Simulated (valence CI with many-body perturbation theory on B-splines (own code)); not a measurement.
E1 line list for Lv¹⁰⁹⁺

Computed by relativistic CI+MBPT: five valence electrons over a frozen Dirac-Fock core [He], radial functions for each j: 9 s, 9 p, 8 d, 6 f, 3 g, 1 h, with the one-electron correlation potential Σ1 (screened to all orders), the two-electron term Σ2, the three-electron term Σ3, Breit, model QED; selected single and double excitations, second order for the rest (own B-spline code, finite nucleus).

No measured spectrum was set against this ion. As an estimate, large intervals hold to a few tenths of a per cent, small ones and those within an open d or f shell to about a per cent. Among the levels kept, up to 1400 cm⁻¹ of a level comes from second order outside the variational space, and about a tenth of that is noise between levels of different J, which matters for small intervals. The start configuration was taken from a lighter ion of the sequence.

Lines 51 to 100 of 232 in falling wavelength, among levels below 2707.5 Ry, chosen from the strongest by gf and those to the six lowest levels. Wavelengths and rates use the calculated energies. Electric multipoles are in the length gauge, E1 and E2 with the static RPA response of the core. Weak lines are less certain than strong ones. Lines between different terms over intervals too small for the method are left out, as are lines whose strength nearly cancels. The highest levels of a list are the least certain.

Levels are named by their leading jj configuration (3d3/2^4 stands for four electrons in 3d with j = 3/2), which in mixed levels can hold well under half, so a name can repeat and another be missing. Letters in brackets count levels of one name in rising energy.

```tsv
λ vac (Å)	Upper	Lower	A (s⁻¹)	S (a.u.)
22.06	(2s 2p1/2^2 2p3/2 3s) J=3/2 [a]	(2s^2 2p1/2 2p3/2 3s) J=5/2	3.75e+09	7.96e-05
22.00	(2s 2p1/2^2 2p3/2 3p1/2) J=1/2	(2s^2 2p1/2 2p3/2 3p1/2) J=3/2 [b]	2.79e+10	2.94e-04
21.97	(2s 2p1/2^2 2p3/2 3p1/2) J=3/2 [b]	(2s^2 2p1/2 2p3/2 3p1/2) J=3/2 [b]	1.52e+10	3.18e-04
21.87	(2s 2p1/2^2 2p3/2^2) J=5/2	(2s^2 2p1/2 2p3/2^2) J=3/2	3.05e+10	9.45e-04
19.73	(2s 2p1/2 2p3/2^3) J=3/2 [b]	(2s^2 2p3/2^3) J=3/2	2.94e+10	4.46e-04
19.56	(2s 2p1/2 2p3/2^3) J=1/2	(2s^2 2p3/2^3) J=3/2	4.15e+10	3.06e-04
19.40	(2p1/2^2 2p3/2^3) J=3/2	(2s 2p1/2 2p3/2^3) J=1/2	3.29e+10	4.74e-04
19.24	(2p1/2^2 2p3/2^3) J=3/2	(2s 2p1/2 2p3/2^3) J=3/2 [b]	4.79e+10	6.73e-04
19.05	(2s 2p1/2^2 2p3/2^2) J=1/2	(2s^2 2p1/2 2p3/2^2) J=1/2	8.56e+10	5.84e-04
18.90	(2s 2p1/2^2 2p3/2^2) J=3/2	(2s^2 2p1/2 2p3/2^2) J=1/2	1.29e+06	1.73e-08
18.49	(2s 2p1/2^2 2p3/2 3s) J=1/2	(2s^2 2p1/2 2p3/2 3s) J=3/2 [b]	6.27e+10	3.92e-04
18.34	(2s 2p1/2^2 2p3/2 3s) J=1/2	(2s^2 2p1/2 2p3/2 3s) J=1/2	9.62e+09	5.85e-05
17.84	(2s 2p1/2^2 2p3/2 3s) J=1/2	(2s^2 2p1/2 2p3/2 3s) J=3/2 [a]	2.03e+09	1.14e-05
17.67	(2s 2p1/2^2 2p3/2 3p1/2) J=3/2 [b]	(2s^2 2p1/2 2p3/2 3p1/2) J=5/2	9.57e+10	1.04e-03
17.65	(2s 2p1/2^2 2p3/2 3p1/2) J=1/2	(2s^2 2p1/2 2p3/2 3p1/2) J=3/2 [a]	5.35e+10	2.90e-04
17.64	(2s 2p1/2^2 2p3/2 3p1/2) J=1/2	(2s^2 2p1/2 2p3/2 3p1/2) J=1/2	1.14e+10	6.20e-05
17.63	(2s 2p1/2^2 2p3/2 3p1/2) J=3/2 [b]	(2s^2 2p1/2 2p3/2 3p1/2) J=3/2 [a]	5.44e+09	5.89e-05
17.62	(2s 2p1/2^2 2p3/2 3s) J=3/2 [b]	(2s^2 2p1/2 2p3/2 3s) J=3/2 [b]	4.48e+08	4.84e-06
17.62	(2s 2p1/2^2 2p3/2 3p1/2) J=3/2 [b]	(2s^2 2p1/2 2p3/2 3p1/2) J=1/2	9.39e+08	1.01e-05
17.48	(2s 2p1/2^2 2p3/2 3s) J=3/2 [b]	(2s^2 2p1/2 2p3/2 3s) J=1/2	5.95e+08	6.28e-06
17.17	(2s 2p1/2^2 2p3/2 3s) J=3/2 [b]	(2s^2 2p1/2 2p3/2 3s) J=5/2	5.29e+10	5.29e-04
17.03	(2s 2p1/2^2 2p3/2 3s) J=3/2 [b]	(2s^2 2p1/2 2p3/2 3s) J=3/2 [a]	9.73e+09	9.48e-05
15.89	(2s 2p1/2^2 2p3/2^2) J=3/2	(2s^2 2p1/2 2p3/2^2) J=5/2	1.17e+11	9.30e-04
15.83	(2s 2p1/2^2 2p3/2^2) J=1/2	(2s^2 2p1/2 2p3/2^2) J=3/2	4.35e+06	1.70e-08
15.74	(2s 2p1/2^2 2p3/2^2) J=3/2	(2s^2 2p1/2 2p3/2^2) J=3/2	3.09e+10	2.38e-04
15.72	(2s^2 2p1/2 2p3/2 3p1/2) J=3/2 [b]	(2s^2 2p1/2^2 4d5/2) J=5/2	5.45e+09	4.18e-05
15.32	(2p1/2^2 2p3/2^3) J=3/2	(2s 2p1/2 2p3/2^3) J=5/2	2.00e+11	1.42e-03
14.78	(2p1/2^2 2p3/2^3) J=3/2	(2s 2p1/2 2p3/2^3) J=3/2 [a]	4.50e+10	2.87e-04
14.05	(2s^2 2p1/2 2p3/2 3s) J=5/2	(2s^2 2p1/2^2 4p3/2) J=3/2	2.21e+09	1.82e-05
13.55	(2s^2 2p1/2^2 3d5/2) J=5/2	(2s^2 2p1/2^2 3p3/2) J=3/2	2.51e+12	1.85e-02
11.73	(2s 2p1/2^2 2p3/2 3s) J=3/2 [a]	(2s^2 2p1/2^2 4d5/2) J=5/2	8.80e+09	2.81e-05
11.10	(2s^2 2p1/2 2p3/2 3p1/2) J=3/2 [b]	(2s^2 2p1/2^2 4d3/2) J=3/2	1.38e+09	3.72e-06
9.298	(2s 2p1/2^2 2p3/2 3p1/2) J=3/2 [b]	(2s^2 2p1/2^2 4f5/2) J=5/2	1.35e+09	2.15e-06
8.950	(2s 2p1/2^2 2p3/2 3s) J=3/2 [a]	(2s^2 2p1/2^2 4d3/2) J=3/2	1.61e+09	2.28e-06
8.670	(2s^2 2p1/2^2 5p1/2) J=1/2	(2s 2p1/2^2 2p3/2 3p1/2) J=1/2	5.28e+09	3.40e-06
7.318	(2s^2 2p1/2^2 5s) J=1/2	(2s 2p1/2^2 2p3/2 3s) J=3/2 [a]	4.95e+10	1.91e-05
7.241	(2s^2 2p1/2^2 4d3/2) J=3/2	(2s^2 2p1/2^2 4p1/2) J=1/2	5.10e+13	3.82e-02
7.219	(2s^2 2p1/2^2 4p3/2) J=3/2	(2s^2 2p1/2^2 4s) J=1/2	5.62e+13	4.18e-02
6.318	(2s^2 2p1/2^2 5s) J=1/2	(2s^2 2p1/2 2p3/2 3p1/2) J=3/2 [b]	6.40e+10	1.59e-05
4.501	(2s^2 2p1/2 2p3/2 3p1/2) J=3/2 [a]	(2s^2 2p1/2^2 4s) J=1/2	5.51e+09	9.92e-07
4.285	(2s^2 2p1/2 2p3/2 3p1/2) J=3/2 [b]	(2s^2 2p1/2^2 4s) J=1/2	1.06e+11	1.65e-05
3.986	(2s^2 2p1/2^2 5p1/2) J=1/2	(2s^2 2p1/2^2 4d3/2) J=3/2	1.23e+14	7.68e-03
3.950	(2s^2 2p1/2^2 5s) J=1/2	(2s^2 2p1/2^2 4p3/2) J=3/2	2.19e+14	1.33e-02
3.922	(2s 2p1/2^2 2p3/2 3s) J=3/2 [a]	(2s^2 2p1/2^2 4s) J=1/2	1.09e+11	1.29e-05
3.653	(2s 2p1/2^2 2p3/2 3p1/2) J=3/2 [b]	(2s^2 2p1/2^2 4p1/2) J=1/2	1.24e+10	1.19e-06
2.966	(2s^2 2p1/2^2 3d3/2) J=3/2	(2s^2 2p1/2^2 3p1/2) J=1/2	1.73e+14	8.92e-03
2.948	(2s^2 2p1/2^2 3p3/2) J=3/2	(2s^2 2p1/2^2 3s) J=1/2	2.37e+14	1.20e-02
2.587	(2s^2 2p1/2^2 5s) J=1/2	(2s^2 2p1/2^2 4p1/2) J=1/2	5.15e+13	8.81e-04
2.537	(2s^2 2p1/2^2 5p1/2) J=1/2	(2s^2 2p1/2^2 4s) J=1/2	1.72e+14	2.77e-03
2.161	(2s^2 2p1/2^2 3p1/2) J=1/2	(2s 2p1/2^2 2p3/2^2) J=1/2	8.85e+09	8.81e-08
```

Time and hardware: the run behind this took 2.6 min on one thread of AMD EPYC 7R43 (Zen 3). The host was shared with other jobs, which can slow a run.
